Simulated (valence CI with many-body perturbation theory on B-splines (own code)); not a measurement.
Mc³³⁺: magnetic and hyperfine properties of the levels

Computed by relativistic CI+MBPT: four valence electrons over a frozen Dirac-Fock core [Xe] 4f14 5d10, radial functions for each j: 7 s, 7 p, 7 d, 7 f, 4 g, 2 h, with the one-electron correlation potential Σ1 (screened to all orders), the two-electron term Σ2, the three-electron term Σ3, Breit, model QED; selected single and double excitations, second order for the rest, scaled by the run's own slope (own B-spline code, finite nucleus).

No measured spectrum was set against this ion. As an estimate, large intervals hold to a few tenths of a per cent, small ones and those within an open d or f shell to about a per cent. The start configuration was taken from a lighter ion of the sequence.

A/g_I is the dipole constant over the nuclear g factor μ/I (μ in nuclear magnetons, uniformly magnetised nucleus), B/Q the quadrupole constant per barn. Both hold the static response of the core; the bare values leave it out. Large factors of s and p1/2 electrons are usually good to 5 to 10 %; those of open d and f shells near neutrality can be off by tens of per cent, and small factors of p3/2, d and f electrons come from cancelling terms and can be off by a factor of two or in sign, in half-filled shells by more. B is blank for J = 1/2, where it vanishes, and for nearly pure S terms. Energies count from the lowest level. Levels with J = 0 are left out.

Levels are named by their leading jj configuration (3d3/2^4 stands for four electrons in 3d with j = 3/2), which in mixed levels can hold well under half, so a name can repeat and another be missing. Letters in brackets count levels of one name in rising energy.

```
                    Level  E (eV)      g  A/g_I (MHz)  A/g_I bare  B/Q (MHz/b)  B/Q bare
            (5f5/2^4) J=4   0.000  0.773         8150        7020        -6650     -5030
            (5f5/2^4) J=2   2.663  0.854         6970        7120         5730      4440
  (5f5/2^3 5f7/2) J=5 [a]   8.513  0.944         5240        5490        -4630     -3570
  (5f5/2^3 5f7/2) J=4 [a]  10.134  0.956         5000        5830        -6510     -4750
  (5f5/2^3 5f7/2) J=1 [a]  10.615  0.256        17200       13100         1360       969
  (5f5/2^3 5f7/2) J=6 [a]  11.107  0.972         4760        5470         -143      -296
  (5f5/2^3 5f7/2) J=3 [a]  11.529  0.958         5060        5910        -6010     -4380
  (5f5/2^3 5f7/2) J=2 [a]  11.633  0.776         8200        7450        -3030     -2080
      (5f5/2^3 5f7/2) J=7  11.649  0.987         4460        5410         4860      3230
  (5f5/2^3 5f7/2) J=3 [b]  11.939  1.068         3250        4490         6980      5180
      (5f5/2^3 5f7/2) J=8  12.020  0.998         4300        5380        10100      6840
  (5f5/2^3 5f7/2) J=2 [b]  12.775  1.318        -1140        2510        -2410     -2200
  (5f5/2^3 5f7/2) J=5 [b]  13.874  1.056         3280        4700         1540       510
  (5f5/2^3 5f7/2) J=4 [b]  15.325  1.119         2210        4100         9900      6950
         (5f5/2^3 6s) J=4  15.461  0.682      -255000     -243000         1070       896
  (5f5/2^3 5f7/2) J=1 [b]  16.416  1.496        -4080        -539         2570      1800
         (5f5/2^3 6s) J=5  17.127  0.951       252000      241000          749       640
  (5f5/2^3 5f7/2) J=4 [c]  17.624  1.097         2580        4350         1750      1010
  (5f5/2^3 5f7/2) J=6 [b]  18.110  1.055         3320        4830         9420      6390
(5f5/2^2 5f7/2^2) J=6 [a]  18.757  1.011         4110        4770        -1690     -1330
  (5f5/2^3 5f7/2) J=5 [c]  19.055  1.126         2110        4400        14800     10600
  (5f5/2^3 5f7/2) J=2 [c]  19.123  1.276         -428        2190         6690      4840
  (5f5/2^3 5f7/2) J=3 [c]  19.140  1.156         1530        3600         1330       699
         (5f5/2^3 6s) J=1  19.429  0.426      -644000     -615000         -157      -138
     (5f5/2^3 6s) J=2 [a]  20.117  1.156       620000      593000          975       703
(5f5/2^2 5f7/2^2) J=7 [a]  20.134  1.050         3420        4620         1110       537
(5f5/2^2 5f7/2^2) J=8 [a]  20.862  1.065         3160        4610         5210      3270
(5f5/2^2 5f7/2^2) J=4 [a]  20.950  1.003         4220        5300        -6420     -4510
(5f5/2^2 5f7/2^2) J=5 [a]  21.217  1.074         3060        4180        -1700     -1530
(5f5/2^2 5f7/2^2) J=2 [a]  21.359  0.973         4790        5420         1810      1130
(5f5/2^2 5f7/2^2) J=3 [a]  21.572  0.958         5060        5510        -4890     -3570
     (5f5/2^3 6s) J=2 [b]  21.649  0.570      -408000     -389000        -1090      -842
(5f5/2^2 5f7/2^2) J=1 [a]  22.121  1.015         3860        5130         -823      -687
(5f5/2^2 5f7/2^2) J=2 [b]  22.318  1.299         -773        1850          340       227
         (5f5/2^3 6s) J=3  22.668  1.045       417000      399000          755       603
    (5f5/2^2 5f7/2^2) J=9  22.741  1.035         3680        4820        14400     10300
(5f5/2^2 5f7/2^2) J=4 [b]  22.851  1.203          857        2860         2370      1330
(5f5/2^2 5f7/2^2) J=8 [b]  22.974  1.013         4050        4990         7490      5580
```

The run behind this took 3 min on one thread of Intel Xeon at 2.3 GHz. The host was shared with other jobs.
